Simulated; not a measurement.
Polarisability of the curium ion Cm2+, [Rn] 5f8, at imaginary frequency. Method: scalar-relativistic Kohn-Sham, LDA (Slater exchange, Perdew-Wang correlation), spin-polarised, spherical densities, finite nucleus; open shells are filled with parallel spins first (spin-orbit coupling, left out, can overturn this in heavy ions); Fermi nuclear charge, rms radius 5.8153 fm; computed with a radial shooting solver on a logarithmic mesh with Libxc functionals. Response by self-consistent Sternheimer equations with the Hartree and adiabatic LDA kernel, the relativistic mass of each level held fixed and spin-orbit coupling left out.

w (hartree)  alpha1(iw) (bohr^3)
0.00266                    13.25
0.0143                     13.22
0.0360                     13.02
0.0697                     12.52
0.118                      11.65
0.186                      10.55
0.280                      9.403
0.413                      8.291
0.605                      7.092
0.892                      5.677
1.35                       4.084
2.12                       2.544
3.59                       1.311
6.94                      0.5030
17.5                      0.1134

Static values: alpha1 = 13.25 bohr^3 (1.964 angstrom^3; uncoupled 34.44). C6 = 92.46, triple-dipole C9 = 734.1 atomic units. One-pole (London) frequency 4 C6 / (3 alpha1^2) = 0.702 hartree, against 0.559 for minus the highest occupied eigenvalue.

Run time: the run behind this needed 1.9 s on one thread (processor not recorded).
